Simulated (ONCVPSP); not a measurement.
**PBE ONCV dataset for Pa, scalar-relativistic all-electron reference.**

* Element: Pa
* Generator: ONCVPSP 4.0.1
* Type: optimised norm-conserving Vanderbilt (ONCV)
* Functional: PBE
* Relativity: scalar-relativistic
* Frozen core: [Xe] 4f14
* Valence charge: 23
* Reference configuration: 5d10 5f2 6s2 6p6 6d1 7s2
* Partial waves: 6s+7s: rc 2.65 bohr, ncon 4, nbas 7, qcut 5.4 1/bohr, 2 projectors; 6p: rc 2.35 bohr, ncon 4, nbas 7, qcut 5.2 1/bohr, 2 projectors, debl 0.9 Ha; 5d+6d: rc 1.55 bohr, ncon 3, nbas 8, qcut 11.5 1/bohr, 2 projectors; 5f: rc 1.80 bohr, ncon 4, nbas 9, qcut 9.4 1/bohr, 2 projectors, debl 0.3 Ha
* Local potential: polynomial inside 1.05 bohr (lpopt 5, dvloc0 -1 Ha)
* Core correction: polynomial model core, fcfact 0.65

All-electron outer shells of the reference configuration (PBE, scalar-relativistic, ld1.x):

```json
{"shell": "5p", "level (eV)": "-196.92", "outermost node (bohr)": "0.41", "outermost maximum (bohr)": "0.71"}
{"shell": "5d", "level (eV)": "-93.11", "outermost node (bohr)": "0.43", "outermost maximum (bohr)": "0.82"}
{"shell": "6s", "level (eV)": "-45.67", "outermost node (bohr)": "0.80", "outermost maximum (bohr)": "1.39"}
{"shell": "6p", "level (eV)": "-22.40", "outermost node (bohr)": "0.91", "outermost maximum (bohr)": "1.65"}
{"shell": "7s", "level (eV)": "-4.16", "outermost node (bohr)": "1.79", "outermost maximum (bohr)": "3.54"}
{"shell": "6d", "level (eV)": "-2.37", "outermost node (bohr)": "1.10", "outermost maximum (bohr)": "2.46"}
{"shell": "5f", "level (eV)": "-2.35", "outermost node (bohr)": "0.45", "outermost maximum (bohr)": "1.11"}
```

**Question.** Estimate the cutoffs (Ha) at which the residual kinetic energy of the hardest occupied pseudo-wave falls to 1 and 0.1 mHa per electron.

**Answer.** 42 Ha and 48 Ha.

**Question.** What does a ghost test show?

**Answer.** Ghosts flagged at negative energy: s at -346.2 eV, p at -150.0 eV; GHOST(+) flags only above 600 eV. A true bound ghost makes a file unfit for plane-wave use.

**Question.** Which valence shell sets the plane-wave cutoff?

**Answer.** 5d: 42 Ha for 1 mHa per electron, against 36 Ha for 6d.

Its largest configuration-test error is -11 meV (5d10 5f2 6s2 6p6 6d1 7s0). 2 of 4 tests not solved or not reliable.

The ONCVPSP run behind this took 6.6 s of wall time on one thread (processor not recorded).
